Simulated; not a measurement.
(Et2In-mu-NHMe)2 (C₁₀H₂₈In₂N₂). Charge 0, multiplicity 1. Geometry PBE-D4/def2-SVP; atoms count from 1.

```xyz
42

In    1.135   -1.332    0.420
C     1.112   -1.944    2.536
C     0.112   -1.144    3.376
C     2.256   -1.860   -1.397
C     3.778   -1.723   -1.291
N    -1.050   -1.235   -0.203
C    -1.423   -1.924   -1.445
In   -1.150    1.036   -0.207
C    -2.329    1.600    1.569
C    -3.493    0.651    1.871
C    -1.110    1.629   -2.327
C    -0.906    3.125   -2.579
N     1.027    0.943    0.448
C     2.009    1.668   -0.367
H     2.142   -1.840    2.937
H     0.878   -3.030    2.568
H     0.093   -1.469    4.440
H     0.344   -0.057    3.384
H    -0.929   -1.238    3.000
H     1.970   -2.897   -1.674
H     1.854   -1.206   -2.202
H     4.293   -1.987   -2.242
H     4.087   -0.687   -1.039
H     4.202   -2.382   -0.505
H    -1.636   -1.592    0.565
H    -2.488   -1.761   -1.729
H    -0.807   -1.546   -2.287
H    -1.260   -3.025   -1.397
H    -1.618    1.634    2.422
H    -2.695    2.638    1.425
H    -3.151   -0.392    2.045
H    -4.058    0.951    2.783
H    -4.229    0.611    1.040
H    -2.056    1.274   -2.789
H    -0.298    1.033   -2.797
H    -0.884    3.373   -3.664
H    -1.715    3.738   -2.129
H     0.049    3.495   -2.150
H     1.092    1.271    1.421
H     3.059    1.500   -0.035
H     1.841    2.770   -0.374
H     1.950    1.330   -1.422
```

In the def2 sets In takes a core potential; there is no spin–orbit coupling. Single mean-field runs in def2-TZVP are fitted with def2-universal-jkfit.

Q: Estimate the Mulliken populations of the heavy atoms from the PBE0/def2-TZVP orbitals of the program.

A: 
```
atom  charge (e)
 In1        0.87
  C2       -0.48
  C3       -0.36
  C4       -0.49
  C5       -0.37
  N6       -0.69
  C7       -0.28
 In8        0.88
  C9       -0.47
 C10       -0.38
 C11       -0.50
 C12       -0.38
 N13       -0.68
 C14       -0.30
```
Mulliken values and Mayer orders depend strongly on the basis.

Q: And the Mayer bond orders between bonded heavy atoms (over 0.3)?

A: In1–C2 0.84 (2.20 Å); In1–C4 0.87 (2.20 Å); In1–N6 0.46 (2.27 Å); In1–N13 0.45 (2.28 Å); C2–C3 0.99 (1.53 Å); C4–C5 1.00 (1.53 Å); N6–C7 1.00 (1.47 Å); N6–In8 0.46 (2.27 Å); In8–C9 0.82 (2.21 Å); In8–C11 0.85 (2.20 Å); In8–N13 0.46 (2.27 Å); C9–C10 1.00 (1.53 Å); C11–C12 1.01 (1.53 Å); N13–C14 1.00 (1.47 Å).
